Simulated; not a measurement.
Reactions of C3H5FGe (`[F][GeH2][C]1=CC1`).

Calculated with an electronic-structure code (gas phase, PBE0-D4/def2-TZVP geometries, no zero-point term in ΔE). CCSD(T)/CBS is the MP2 limit (def2-TZVPP, def2-QZVPP) plus CCSD(T) − MP2 in def2-TZVPP, frozen cores. This one scheme is used for every species. DFT in def2-TZVPP. For Ge outer-core shells are correlated without core-valence functions, which leaves a few kJ/mol of doubt a bond. Scalar relativity is left out up to krypton. Each species was taken in one conformer, which may not be the lowest.

```tsv
reaction	CCSD(T)/CBS(def2) (kcal/mol)
`[F][GeH2][C]1=CC1` + H₂S → `[F][GeH2][SH]` + `C1=CC1`	-8.8
`[F][GeH2][C]1=CC1` + H–F → `[F][GeH2][F]` + `C1=CC1`	-11.7
`[F][GeH2][C]1=CC1` + H₂O → `[OH][GeH2][F]` + `C1=CC1`	?
`[F][GeH2][C]1=CC1` + NH₃ → `NC1=CC1` + `[F][GeH3]`	13.4
`[F][GeH2][C]1=CC1` + `[OH][GeH3]` → `[F][GeH2][O][GeH3]` + `C1=CC1`	-10.0
```

**Question.** Fill in the missing values. (Best estimate.)

**Answer.** Computed: `[F][GeH2][C]1=CC1` + H₂O → `[OH][GeH2][F]` + `C1=CC1`: -5.7 kcal/mol.

Largest T1 diagnostic: 0.012, for `[F][GeH2][O][GeH3]`.

Wall-clock times of runs on species here: PBE0-D4/def2-TZVP vibrational analysis (12 runs), 0.8 s to 3.6 min each. They ran on 2 to 4 threads of various AMD EPYC, Arm Neoverse and Intel Xeon processors (where recorded). Some shared hosts; development build.
